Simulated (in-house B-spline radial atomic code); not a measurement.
**Ionising At X (At9+) with different functionals**

Computed with a radial B-spline atomic code at the basis-set limit: scalar-relativistic (spin-free X2C) Hamiltonian, Fermi nucleus of rms radius 5.53912 fm, spin-polarised at highest spin, spherical fractional occupations for the functionals, and exact exchange of hybrids averaged over the configuration. The ionisation energy is the difference of two self-consistent energies, [Xe] 4f14 5d8 → [Xe] 4f14 5d7, without Breit or QED terms; ε is the level of the shell that loses the electron (its least bound occupied spin orbital). There is no spin-orbit coupling in this Hamiltonian.

| method | rung | ΔSCF (eV) | -ε(5d) (eV) |
| --- | --- | --- | --- |
| PBE0 | global hybrid | 172.20 | 164.89 |
| B3LYP | global hybrid | 172.19 | 164.30 |
| TPSSh | global hybrid | 172.12 | 163.17 |
| M06-2X | global hybrid | 172.62 | 168.27 |
| BHandHLYP | global hybrid | 172.00 | 167.44 |
| r2SCAN0 | global hybrid | 172.30 | 165.08 |
| B97-1 | global hybrid | 172.26 | 164.48 |
| HSE06 | range-separated hybrid | 172.11 | 164.39 |
| wB97X | range-separated hybrid | 171.94 | 167.23 |
| CAM-B3LYP | range-separated hybrid | 172.12 | 166.26 |
| LC-wPBE | range-separated hybrid | 172.08 | 167.46 |

Question: Among the functionals, which spreads more, the ΔSCF values or the orbital energies?

Answer: The orbital energies: ΔSCF values span about 0.68 eV and the orbital energies 5.09 eV; here energy differences depend much less on the functional than eigenvalues do.

Question: How do they compare with the NIST value?

Answer: NIST lists 169 eV ± 2.2 (tabulated theory, ground level to ground level). Errors run from +2.94 to +3.62 eV; all lie within about twice that uncertainty, so the table can't rank the methods.

Cost: 11 timed runs behind this took 0.63 to 2.9 s of wall time each (median 0.87 s), on one thread (processor not recorded).
